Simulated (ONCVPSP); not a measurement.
# PBE ONCV dataset for Tb (Z = 65), scalar-relativistic all-electron reference.

The input file (ONCVPSP 4.0.1):

```
# ATOM AND REFERENCE CONFIGURATION
# atsym  z   nc   nv     iexc    psfile
  Tb 65.00    9    5        4      upf
#
#   n    l    f
    1    0    2.00
    2    0    2.00
    2    1    6.00
    3    0    2.00
    3    1    6.00
    3    2   10.00
    4    0    2.00
    4    1    6.00
    4    2   10.00
    4    3    9.00
    5    0    2.00
    5    1    6.00
    6    0    1.00
    6    1    1.00
#
# PSEUDOPOTENTIAL AND OPTIMIZATION
# lmax
    3
#
#   l,   rc,      ep,       ncon, nbas, qcut
    0    2.20    0.00    3    6    5.70
    1    2.90    0.00    4    7    4.30
    2    3.00    0.33    4    9    3.20
    3    1.40    0.00    4    8   10.50
#
# LOCAL POTENTIAL
# lloc, lpopt,  rc(5),   dvloc0
    4    3    0.90    0.00
#
# VANDERBILT-KLEINMAN-BYLANDER PROJECTORs
# l, nproj, debl
    0    2    1.60
    1    2    1.70
    2    2    3.40
    3    1    3.00
#
# MODEL CORE CHARGE
# icmod, fcfact, rcfact
    0    0.00    0.00
#
# LOG DERIVATIVE ANALYSIS
# epsh1, epsh2, depsh
   -3.00    5.00    0.02
#
# OUTPUT GRID
# rlmax, drl
    6.00    0.01
#
# TEST CONFIGURATIONS
# ncnf
    4
# nvcnf
#   n    l    f
    5
    4    3    9.00
    5    0    2.00
    5    1    6.00
    6    0    2.00
    6    1    0.00
#
    5
    4    3    9.00
    5    0    2.00
    5    1    6.00
    6    0    1.00
    6    1    0.00
#
    5
    4    3    9.00
    5    0    2.00
    5    1    6.00
    6    0    0.00
    6    1    0.00
#
    5
    4    3    9.00
    5    0    2.00
    5    1    5.00
    6    0    2.00
    6    1    0.00
#
```

Command:

```bash
oncvpsp.x < Tb.dat > Tb.out
```

Resulting log (shortened: citation, most of the input echo, consistency checks and plot data are left out):

```
ONCVPSP  (Optimized Norm-Conservinng Vanderbilt PSeudopotential)
scalar-relativistic version 4.0.1

sratom123: lschfb convergence ERROR n,l,iter=   4   3   4
```

The run stopped because the all-electron bound-state solver failed for one shell.

The run took about 0.05 s on one core of a shared server CPU.
